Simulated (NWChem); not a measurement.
|  | SMILES | formula | geometry optimised at |
|---|---|---|---|
| A | [F][Ge]([F])([F])[SH] | GeHSF3 | PBE0/def2-SVP |
| B | [O]([MgH])C | CH4MgO | B3LYP/6-31G* (spherical d) |
| C | [Mg]([F])[O]C | CH3FMgO | B3LYP/6-31G* (spherical d) |
| D | [O]([Mg][Br])C | CH3BrMgO | B3LYP/6-31G* (spherical d) |

Question: Rank by static isotropic polarisability, lowest first, as NWChem gives it at B3LYP/def2-SVPD. Flexible species stand in one conformer each, which need not be the lowest.

Answer: C (36.6 bohr³), B (46.1 bohr³), A (48.4 bohr³), D (62.0 bohr³)
